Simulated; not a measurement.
Ideal-gas functions of `[OH][Al]([Cl])[Cl]` at 600 K and 1 bar, from a frequency run at PBE0-D4/def2-TZVP.

Molar mass 114.9 g/mol, point group Cs (symmetry number 1), electronic degeneracy 1, moments of inertia 109.092, 229.435, 338.527 u Å². Harmonic wavenumbers (cm⁻¹, unscaled): 150, 194, 230, 358, 438, 589, 669, 911, 3958.

Use S(trans) = R[1.5 ln M + 2.5 ln T − 1.1517]; rotational temperatures θ = 24.2544 K / I; S(rot) = R[ln(√π/σ · √(T³/θAθBθC)) + 1.5]; for each mode x = 1.438777 ν̃/T, S = R[x/(eˣ − 1) − ln(1 − e⁻ˣ)] and H = RT x/(eˣ − 1); 1 cm⁻¹ = 0.0119627 kJ/mol; R = 8.31446 J/(mol·K).

Q: By hand: the entropy, in J/(mol·K).

A: Translation 182.6. Rotation: θ = 0.2223, 0.1057, 0.0716 K, giving 123.6. Vibration, mode by mode: 16.86, 14.75, 13.37, 9.83, 8.28, 6.10, 5.22, 3.30, 0.01, in all 77.7. Electronic 0.0. Sum 383.9 J/(mol·K).

Q: By hand: H − E and G − E in kJ/mol, counted from the electronic energy.

A: Zero-point energy ½ × 7497 × 0.0119627 = 44.8; thermal vibration 23.4; translation, rotation and pV give 4 RT = 20.0. H − E = 88.2 kJ/mol, and G − E = 88.2 − 600 × 383.9/1000 = -142.1 kJ/mol.

Vibration gives 20 % of the entropy. The sum counts one conformer and one mirror image; others add a mixing term.

Wall times of runs on this molecule (5 atoms): PBE0-D4/def2-TZVP relaxation, 13 s; PBE0-D4/def2-TZVP vibrational analysis, 37 s. They ran on 4 threads of Arm Neoverse V1. The hosts were shared, and the program was a development build.
